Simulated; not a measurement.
`F[SiH2]C[SiH](F)F` + HCl → `F[SiH](F)Cl` + `C[SiH2]F` at 500 K and 1 bar (ligand exchange at the Si–C bond).

Program: an electronic-structure code. Geometries: PBE0-D4/def2-TZVP. ΔE: electronic, gas phase. CCSD(T)/CBS adds triple-zeta CCSD(T) − MP2 to the extrapolated MP2 energy (def2 sets, frozen cores). This one scheme is used for every species. One conformer a species, not always the lowest.

| species | CCSD(T)/CBS energy (Eh) | H − E (kJ/mol) | S (J/(mol·K)) |
| --- | --- | --- | --- |
| `F[SiH2]C[SiH](F)F` | -918.82142 | 217.4 | 466.1 |
| HCl | -460.38127 | 32.5 | 201.9 |
| `F[SiH](F)Cl` | -949.23245 | 73.7 | 338.6 |
| `C[SiH2]F` | -430.00374 | 180.6 | 331.4 |

H − E and S are ideal-gas, rigid-rotor, harmonic terms from PBE0-D4/def2-TZVP, for one conformer and one mirror image of each species. 1 Eh = 2625.50 kJ/mol, R = 8.31446 J/(mol·K).

Q: By hand: ΔE, ΔH, ΔS and ΔG.

A: ΔE = (-949.23245) + (-430.00374) − (-918.82142) − (-460.38127) = -0.03350 Eh = -88.0 kJ/mol. Δ(H − E) = 73.7 + 180.6 − 217.4 − 32.5 = 4.4, so ΔH = -83.6 kJ/mol. ΔS = 338.6 + 331.4 − 466.1 − 201.9 = 2.0 J/(mol·K). ΔG = -83.6 − 500 × (2.0)/1000 = -84.6 kJ/mol.

Q: By hand: the equilibrium constant, and the temperature at which ΔG would vanish if ΔH and ΔS stayed fixed.

A: log₁₀ K = −ΔG/(RT ln 10) = 8.8. ΔH and −TΔS have one sign here, so there is no such temperature.

The number of gas molecules stays the same, so ΔS is small and ΔH decides. A doubt of 5 kJ/mol in ΔE shifts log₁₀ K by 0.5 here. Other conformers and mirror images would add mixing entropy, several J/(mol·K) or more a flexible species. Modes under 60 cm⁻¹, often nearly free rotors, make the harmonic entropy too high. These are equilibria of isolated gas molecules and say nothing of rates. Largest T1 diagnostic: 0.012 (customary marks: 0.02 for closed shells, 0.045 for open ones).

ΔS is within the doubt of such terms, so its sign, and with it that verdict, could turn.

Wall times of runs on species here (2 to 11 atoms): PBE0-D4/def2-TZVP relaxation (4 runs), 0.65 to 32 s each; PBE0-D4/def2-TZVP vibrational analysis (4 runs), 1.5 s to 2.6 min each. They ran on 2 to 4 threads of AMD EPYC 7R13 or Intel Xeon at 2.6 GHz (where recorded). Some hosts were shared with other jobs. The program was a development build.
